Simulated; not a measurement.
`[CH3][Sn]([F])([F])[Br]` + HI → `[CH3][Sn]([F])([F])[I]` + HBr  (ligand exchange at the Sn–Br bond)

Gas-phase electronic energies from the program, PBE0-D4/def2-TZVP geometries. CCSD(T)/CBS adds triple-zeta CCSD(T) − MP2 to the extrapolated MP2 energy (def2 sets, frozen cores). Functionals use def2-TZVPP. def2 core potentials past Kr. For Br, I, Sn outer-core shells are correlated without core-valence functions, which leaves a few kJ/mol of doubt a bond. Scalar relativity is left out up to krypton.

| level | ΔE (kJ/mol) | difference from CCSD(T)/CBS |
| --- | --- | --- |
| LDA (SPW92) | -9.3 | 0.8 |
| r2SCANh-D4 | -7.6 | 2.5 |
| BHLYP-D4 | -7.7 | 2.4 |
| BLYP | -6.2 | 3.9 |
| r2SCANh | -7.3 | 2.8 |
| HF/def2-SVP | -6.5 | 3.6 |
| CCSD(T)/def2-SVP | -7.4 | 2.7 |
| HF/def2-TZVPP | -1.8 | 8.3 |
| HF/def2-QZVPP | -2.5 | 7.6 |
| SCS-MP2/def2-QZVPP | -10.1 | 0.0 |
| CCSD(T)/CBS | -10.1 | 0 |

(1) What do rigid-rotor, harmonic-oscillator terms from PBE0-D4/def2-TZVP frequencies (298.15 K, 1 bar) make of the CCSD(T)/CBS value? (Best estimate.)

Largest T1 diagnostic among the species: 0.012.

Answers

(1) Computed: ΔZPE = +1.3 kJ/mol, ΔH = -8.5 kJ/mol, ΔS = -1 J/(mol·K), ΔG = -8.3 kJ/mol. Modes under 50 cm⁻¹ make the entropy rough.

Leaving LDA and LC-ωPBE aside and taking each functional with its dispersion term where it has one, the values, not all of them listed here, spread over 7.2 kJ/mol, from PBE-D4 to B97M-V. In def2-TZVPP, CCSD(T) changes the Hartree–Fock value by −3.1 kJ/mol (the triples alone add −0.8 kJ/mol) and MP2 changes it by −8.0 kJ/mol.

CCSD(T)/CBS has its own doubt, a few kJ/mol and more with outer-core shells, so smaller differences from it don't rank the levels.

Wall times of runs on species here (2 to 8 atoms): LC-wPBE/def2-TZVPP single point, 0.55 s on 2 threads; r2SCANh-D4/def2-TZVPP single point (4 runs), 0.65 to 5.5 s each on 2 to 4 threads; CCSD(T)/def2-SVP single point (4 runs), 0.35 to 14 s each on 2 to 4 threads; CCSD(T)/def2-TZVPP single point (4 runs), 0.8 s to 5.5 min each on 2 to 4 threads. They ran on AMD EPYC 7R13 or Arm Neoverse V2 (where recorded). Some hosts were shared, so the times are rough. The program was a development build.
